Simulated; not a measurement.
Reaction (ligand exchange at a Zn–C bond): `N[CH2][Zn][F]` + `OB(O)O` → `OB(O)[O][Zn][F]` + CH₃NH₂

Isolated molecules relaxed with PBE0-D4/def2-TZVP; ΔE leaves out vibrations. CBS: MP2 limit from def2 TZ/QZ plus the TZ coupled-cluster correction, frozen cores. This one scheme is used for every species. Scalar relativity is left out up to krypton. One conformer a species, not always the lowest.

`N[CH2][Zn][F]`:

Cartesian coordinates in Å:
```
N -0.167 -0.762 0.991
C 0.234 -0.345 -0.350
Zn 0.099 1.577 -0.544
F -0.022 3.321 -0.713
H -1.157 -0.621 1.140
H 0.010 -1.751 1.128
H 1.297 -0.570 -0.480
H -0.292 -0.849 -1.172
```

`OB(O)O`:

Z-matrix (Å, degrees):
```
B
O 1 1.366
O 1 1.366 2 120.0
O 1 1.366 2 120.0 3 180.0
H 2 0.960 1 112.2 3 -0.0
H 3 0.960 1 112.2 2 180.0
H 4 0.960 1 112.2 2 0.0
```

`OB(O)[O][Zn][F]`:

Cartesian coordinates in Å:
```
O -0.561 -0.152 -1.946
B -0.188 0.046 -0.645
O 0.091 -0.990 0.251
O -0.070 1.293 -0.153
Zn 0.428 1.293 1.559
F 0.909 1.468 3.222
H -0.624 -1.065 -2.225
H 0.016 -1.892 -0.063
```

CH₃NH₂:

```xyz
7

C     0.241    0.431    0.280
N    -0.075   -0.715   -0.555
H    -0.603    0.846    0.850
H     0.649    1.232   -0.342
H     1.021    0.155    0.994
H    -0.789   -0.476   -1.232
H    -0.445   -1.473    0.004
```

```
          species  MP2/CBS(def2) energy (Eh)
  `N[CH2][Zn][F]`                -1973.34620
         `OB(O)O`                 -252.25597
`OB(O)[O][Zn][F]`                -2129.90767
           CH₃NH₂                  -95.71376
```

Question: Work out ΔE.

Answer: ΔE = (-2129.90767) + (-95.71376) − (-1973.34620) − (-252.25597) = -0.01926 Eh = -50.6 kJ/mol. CCSD(T)/CBS gives -54.5 kJ/mol.

Largest T1 diagnostic among the species: 0.016.

From PBE to PBE0 (25 % exact exchange), in def2-TZVPP and without D4, ΔE moves by −6.8 kJ/mol. In def2-TZVPP, CCSD(T) changes the Hartree–Fock value by +17.0 kJ/mol (the triples alone add +1.8 kJ/mol) and MP2 by +20.9 kJ/mol.

Wall-clock times of runs on species here (7 to 8 atoms): PBE0-D4/def2-TZVPP single point (4 runs), 1.1 to 4 s each on 2 to 4 threads; CCSD(T)/def2-TZVPP single point (2 runs), 3.5 to 7 s each on 2 threads, plus one NVIDIA H100 GPU for one of the runs; PBE0-D4/def2-TZVP relaxation (4 runs), 4.4 to 66 s each on 2 to 4 threads; PBE0-D4/def2-TZVP vibrational analysis (2 runs), 25 s to 2.6 min each on 2 to 4 threads. They ran on various AMD EPYC and Arm Neoverse processors (where recorded). Some hosts and some GPUs were shared, so the times are rough. The program was a development build.
